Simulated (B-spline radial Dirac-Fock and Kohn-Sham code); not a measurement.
Scattering functions of Ac

System: the Ac atom, configuration [Rn] 6d2 7s1 (not the ground configuration).

Input of the calculation (task.json; shells as n, l, electrons):

```json
{"items": [{
  "Z": 89,
  "q": 0,
  "cfg": [[1, 0, 2], [2, 0, 2], [2, 1, 6], [3, 0, 2], [3, 1, 6], [3, 2, 10], [4, 0, 2], [4, 1, 6], [4, 2, 10], [4, 3, 14], [5, 0, 2], [5, 1, 6], [5, 2, 10], [6, 0, 2], [6, 1, 6], [6, 2, 2], [7, 0, 1]],
  "A": 227,
  "rrms": 5.6697,
  "do": ["scatter"],
  "s": [0.0, 0.05, 0.1, 0.15, 0.2, 0.25, 0.3, 0.35, 0.4, 0.45, 0.5, 0.6, 0.7, 0.8, 0.9, 1.0, 1.1, 1.2, 1.4, 1.6, 1.8, 2.0, 2.5, 3.0, 3.5, 4.0, 5.0, 6.0],
  "pz": [0, 0.1, 0.2, 0.3, 0.4, 0.5, 0.6, 0.8, 1.0, 1.2, 1.4, 1.6, 1.8, 2.0, 2.5, 3.0, 4.0, 5.0, 7.0, 10.0, 15.0, 20.0, 30.0, 40.0, 60.0, 100.0],
  "hv_scatter": [1000, 2000, 5000, 8047.8, 20000, 30000, 50000, 500000]
}]}
```

Launch: `python xray_run.py task.json out`

These are calculated numbers from a radial atomic solver; the model is Dirac-Fock orbitals of the configuration average with a finite nucleus. f₀ is the Fourier transform of the spherical electron density, S the Waller-Hartree incoherent function, and s = sin θ/λ. The electron scattering factor follows from the Mott-Bethe formula f_e = 0.023934 Å⁻¹·(Z − f₀)/s².

```csv
s (Å⁻¹),f₀,S,f_e (Å)
0,89.000,0.000,–
0.05,87.131,2.280,17.897
0.1,83.093,5.696,14.139
0.15,78.664,8.876,10.995
0.2,74.309,11.964,8.790
0.25,70.159,14.922,7.215
0.3,66.304,17.714,6.036
0.35,62.770,20.248,5.125
0.4,59.522,22.504,4.410
0.45,56.513,24.558,3.840
0.5,53.701,26.500,3.379
0.6,48.587,30.224,2.687
0.7,44.106,33.744,2.193
0.8,40.221,37.007,1.824
0.9,36.856,39.979,1.541
1,33.909,42.635,1.319
1.1,31.282,44.984,1.142
1.2,28.908,47.070,0.999
1.4,24.781,50.703,0.784
1.6,21.427,53.909,0.632
1.8,18.822,56.837,0.518
2,16.876,59.540,0.432
2.5,13.857,65.354,0.288
3,11.815,69.739,0.205
3.5,9.932,72.912,0.154
4,8.251,75.290,0.121
5,5.990,78.724,0.079
6,4.907,81.112,0.056
```

f₀ starts at the number of electrons, 89, and has fallen to half at s ≈ 0.69 Å⁻¹. The sum of ⟨r²⟩ over the electrons is 112.6 bohr². It fixes the forward electron scattering factor, f_e(0) = (a₀/3)Σ⟨r²⟩ = 19.863 Å.
